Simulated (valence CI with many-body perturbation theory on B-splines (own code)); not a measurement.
Hyperfine factors and g values of Fm XCIV

Calculated by valence CI with perturbative core correlation (CI+MBPT): five valence electrons over a frozen Dirac-Fock core [He], radial functions for each j: 9 s, 9 p, 8 d, 6 f, 3 g, 1 h, with the one-electron correlation potential Σ1, the two-electron term Σ2, the three-electron term Σ3, Breit, model QED; selected CI, second order for the rest (own B-spline code, finite nucleus).

No measured spectrum was set against this ion. As an estimate, large intervals hold to a few tenths of a per cent, small ones and those within an open d or f shell to about a per cent. Among the levels kept, up to 1500 cm⁻¹ of a level comes from second order outside the variational space, and about a tenth of that is noise between levels of different J, which matters for small intervals.

A/g_I is the dipole constant over the nuclear g factor μ/I (μ in nuclear magnetons, uniformly magnetised nucleus), B/Q the quadrupole constant per barn. Both hold the static response of the core; the bare values leave it out. Large factors of s and p1/2 electrons are usually good to 5 to 10 %; those of open d and f shells near neutrality can be off by tens of per cent, and small factors of p3/2, d and f electrons come from cancelling terms and can be off by a factor of two or in sign, in half-filled shells by more. B is blank for J = 1/2, where it vanishes, and for nearly pure S terms. Energies count from the lowest level.

Levels are named by their leading jj configuration (3d3/2^4 stands for four electrons in 3d with j = 3/2), which in mixed levels can hold well under half, so a name can repeat and another be missing. Letters in brackets count levels of one name in rising energy.

| Level | E (× 10³ cm⁻¹) | g | A/g_I (MHz) | A/g_I bare | B/Q (MHz/b) | B/Q bare |
| --- | --- | --- | --- | --- | --- | --- |
| (2s^2 2p1/2^2 2p3/2) J=3/2 | 0.00 | 1.271 | 2250000 | 2290000 | 4720000 | 4730000 |
| (2s^2 2p1/2 2p3/2^2) J=3/2 | 48552 | 1.407 | -5730000 | -5660000 | 120000 | 120000 |
| (2s^2 2p1/2 2p3/2^2) J=5/2 | 48698 | 1.125 | 1.03e+07 | 1.03e+07 | -6130 | -6140 |
| (2s^2 2p1/2 2p3/2^2) J=1/2 | 49437 | 0.562 | 4.23e+07 | 4.22e+07 |  |  |
| (2s 2p1/2^2 2p3/2^2) J=5/2 | 53169 | 1.398 | 2.49e+07 | 2.47e+07 | 285000 | 285000 |
| (2s 2p1/2^2 2p3/2^2) J=1/2 | 54518 | 1.916 | 1.15e+08 | 1.14e+08 |  |  |
| (2s 2p1/2^2 2p3/2^2) J=3/2 | 54533 | 1.139 | -2.04e+07 | -2.01e+07 | -241000 | -241000 |
| (2s^2 2p3/2^3) J=3/2 | 98228 | 1.262 | 2290000 | 2330000 | -4870000 | -4870000 |
| (2s 2p1/2 2p3/2^3) J=3/2 [a] | 102160 | 1.567 | 2.47e+07 | 2.45e+07 | -3720000 | -3720000 |
| (2s 2p1/2 2p3/2^3) J=5/2 | 102500 | 1.248 | 3.30e+07 | 3.28e+07 | -5080000 | -5080000 |
| (2s 2p1/2 2p3/2^3) J=1/2 | 103470 | 1.301 | -4.91e+07 | -4.85e+07 |  |  |
| (2s 2p1/2 2p3/2^3) J=3/2 [b] | 103480 | 0.956 | 240000 | 403000 | -1790000 | -1800000 |
| (2p1/2^2 2p3/2^3) J=3/2 | 108580 | 1.266 | 2160000 | 2260000 | -4770000 | -4780000 |
| (2s^2 2p1/2^2 3s) J=1/2 | 126810 | 1.964 | 3.33e+07 | 3.31e+07 |  |  |
| (2s^2 2p1/2^2 3p1/2) J=1/2 | 128210 | 0.622 | 1.29e+07 | 1.29e+07 |  |  |
| (2s^2 2p1/2^2 3p3/2) J=3/2 | 142660 | 1.305 | 695000 | 713000 | 1530000 | 1530000 |
| (2s^2 2p1/2^2 3d3/2) J=3/2 | 143690 | 0.769 | 397000 | 397000 | 281000 | 282000 |
| (2s^2 2p1/2^2 3d5/2) J=5/2 | 146970 | 1.174 | 133000 | 133000 | 272000 | 273000 |
| (2s 2p3/2^4) J=1/2 | 152460 | 1.877 | 1.16e+08 | 1.15e+08 |  |  |
| (2p1/2 2p3/2^4) J=1/2 | 157600 | 0.561 | 4.26e+07 | 4.24e+07 |  |  |
| (2s^2 2p1/2 2p3/2 3s) J=3/2 [a] | 175680 | 1.625 | 4260000 | 4240000 | 3120000 | 3120000 |
| (2s^2 2p1/2 2p3/2 3s) J=1/2 | 175810 | 1.267 | -2.15e+07 | -2.13e+07 |  |  |
| (2s^2 2p1/2 2p3/2 3s) J=5/2 | 175810 | 1.266 | 1.66e+07 | 1.65e+07 | 4710000 | 4710000 |
| (2s^2 2p1/2 2p3/2 3s) J=3/2 [b] | 175910 | 0.907 | 9840000 | 9890000 | 2650000 | 2650000 |
| (2s^2 2p1/2 2p3/2 3p1/2) J=1/2 | 177040 | 1.710 | -1.47e+07 | -1.46e+07 |  |  |
| (2s^2 2p1/2 2p3/2 3p1/2) J=3/2 [a] | 177080 | 1.089 | 7830000 | 7850000 | 936000 | 937000 |
| (2s^2 2p1/2 2p3/2 3p1/2) J=5/2 | 177150 | 1.000 | 1.25e+07 | 1.25e+07 | 4690000 | 4690000 |
| (2s^2 2p1/2 2p3/2 3p1/2) J=3/2 [b] | 177830 | 1.265 | 3570000 | 3610000 | 4760000 | 4770000 |
| (2s 2p1/2^2 2p3/2 3s) J=5/2 | 179830 | 1.540 | 3.12e+07 | 3.10e+07 | 4770000 | 4770000 |
| (2s 2p1/2^2 2p3/2 3s) J=3/2 [a] | 180210 | 1.369 | 3.48e+07 | 3.46e+07 | 2480000 | 2480000 |
| (2s 2p1/2^2 2p3/2 3s) J=1/2 | 181040 | 0.812 | -4.60e+07 | -4.55e+07 |  |  |
| (2s 2p1/2^2 2p3/2 3s) J=3/2 [b] | 181190 | 1.346 | -1.11e+07 | -1.09e+07 | 3420000 | 3430000 |
| (2s 2p1/2^2 2p3/2 3p1/2) J=5/2 | 181320 | 1.274 | 2.71e+07 | 2.69e+07 | 4720000 | 4720000 |
| (2s 2p1/2^2 2p3/2 3p1/2) J=3/2 [a] | 181350 | 1.598 | 3.45e+07 | 3.43e+07 | 3280000 | 3280000 |
| (2s 2p1/2^2 2p3/2 3p1/2) J=1/2 | 182430 | 1.255 | -3.92e+07 | -3.87e+07 |  |  |
| (2s 2p1/2^2 2p3/2 3p1/2) J=3/2 [b] | 182440 | 0.940 | -1.35e+07 | -1.33e+07 | 2580000 | 2590000 |
| (2s^2 2p1/2^2 4s) J=1/2 | 186390 | 1.980 | 1.35e+07 | 1.34e+07 |  |  |
| (2s^2 2p1/2^2 4p1/2) J=1/2 | 186940 | 0.642 | 5320000 | 5310000 |  |  |
| (2s^2 2p1/2 2p3/2 3p3/2) J=5/2 [a] | 191410 | 1.387 | -4250000 | -4200000 | 5210000 | 5220000 |
| (2s^2 2p1/2 2p3/2 3p3/2) J=1/2 [a] | 191440 | 1.538 | -1.22e+07 | -1.21e+07 |  |  |

Time and hardware: the run behind this needed 2.7 min (wall time) on one thread of Arm Neoverse V1. The host was shared with other jobs, which can slow a run.
